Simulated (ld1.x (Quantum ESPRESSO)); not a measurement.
revPBE ultrasoft dataset for neptunium, scalar-relativistic all-electron reference.

| Item | Value |
| --- | --- |
| Element | neptunium |
| Generator | ld1.x (Quantum ESPRESSO) 7.5 |
| Type | ultrasoft |
| Functional | revPBE |
| Relativity | scalar-relativistic |
| Frozen core | [Xe] 4f14 5d10 |
| Valence charge | 15 |
| Reference configuration | 5f4 6s2 6p6 6d2 7s1 7p0 |
| Partial waves | 6s (bound): rcut 2.15, rcutus 2.50 bohr; 7s (bound): rcut 2.15, rcutus 2.50 bohr; 6p (bound): rcut 2.35, rcutus 2.75 bohr; 7p (bound, empty): rcut 2.35, rcutus 2.75 bohr; 6d (bound): rcut 3.10, rcutus 3.75 bohr; 6d channel at 0.5 Ry: rcut 3.10, rcutus 3.75 bohr; 5f (bound): rcut 0.90, rcutus 1.05 bohr; 5f channel at 0.4 Ry: rcut 0.90, rcutus 1.05 bohr |
| Local potential | all-electron potential smoothed inside 3.15 bohr (lloc = -1) |
| Core correction | a·sin(br)/r model core inside 1.10 bohr |
| Augmentation charge | PSQ, radius 0.85 bohr |

Task: Is the overlap operator S = 1 + Σ q|β⟩⟨β| positive definite (Bessel basis up to 400 Ry)?

Result: No: its lowest eigenvalue is -0.038, in the s channel, so the generalised eigenproblem breaks down once the basis is large enough.

Its largest configuration-test error is -68 meV (5f4 6s2 6p6 6d1 7s0 7p0). Test run stopped at test 4 of 7 (negative rho).

The ghost test of this file was not conclusive. Its overlap operator is not positive definite in a basis up to 400 Ry (lowest eigenvalue s -0.04), so the file is unfit for use: the generalised eigenproblem breaks down once the basis is large enough, and its test numbers describe a broken file.

The calculation behind this took 2.8 s on one thread (processor not recorded).
